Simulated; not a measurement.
Isolated molecules relaxed with PBE0-D4/def2-TZVP; ΔE leaves out vibrations. CCSD(T)/CBS adds triple-zeta CCSD(T) − MP2 to the extrapolated MP2 energy (def2 sets, frozen cores). DFT in def2-TZVPP. For Se outer-core shells are correlated without core-valence functions, which leaves a few kJ/mol of doubt a bond. Scalar relativity is left out up to krypton. Each species was taken in one conformer, which may not be the lowest.

Reaction (cleavage of the Si–B bond): `C[Se]B[SiH3]` + `[OH][Al]([SH])[SH]` → `[SiH3][O][Al]([SH])[SH]` + `B[Se]C`

Task: Is it downhill or uphill in electronic energy at CCSD(T)/CBS, and by how much? (Best estimate.)

Result: Computed: Downhill: ΔE = -116.5 kJ/mol.

Task: What do these levels give: PBE-D4, PBE0-D4, r2SCAN0-D4, PBE-QIDH, PBE0, BHLYP, LC-ωPBE, CCSD/def2-SVP, MP2/def2-TZVPP, CCSD/def2-TZVPP, CCSD(T)/def2-TZVPP, HF/CBS(def2)? (Estimate.)

Result: The calculation gave: PBE-D4 -92.7, PBE0-D4 -103.0, r2SCAN0-D4 -116.6, PBE-QIDH -114.9, PBE0 -103.2, BHLYP -133.1, LC-ωPBE -111.5, CCSD/def2-SVP -117.4, MP2/def2-TZVPP -122.7, CCSD/def2-TZVPP -122.0, CCSD(T)/def2-TZVPP -117.1, HF/CBS(def2) -152.9 kJ/mol.

Largest T1 diagnostic among the species: 0.014.

From r2SCAN to r2SCAN0 (25 % exact exchange), in def2-TZVPP and without D4, ΔE moves by −5.0 kJ/mol. In def2-TZVPP, CCSD(T) changes the Hartree–Fock value by +33.0 kJ/mol (the triples alone add +4.9 kJ/mol) and MP2 changes it by +27.4 kJ/mol.

Wall times of runs on species here (7 to 11 atoms): PBE-D4/def2-TZVPP single point (4 runs), 2.2 to 3 s each; PBE0-D4/def2-TZVPP single point (4 runs), 3 to 4.3 s each; PBE0-D4/def2-TZVP relaxation (4 runs), 39 s to 2.1 min each; PBE0-D4/def2-TZVP vibrational analysis (4 runs), 75 s to 3.3 min each. They ran on 2 to 4 threads of AMD EPYC 7R43 (where recorded). Some hosts were shared with other jobs. The program was a development build.
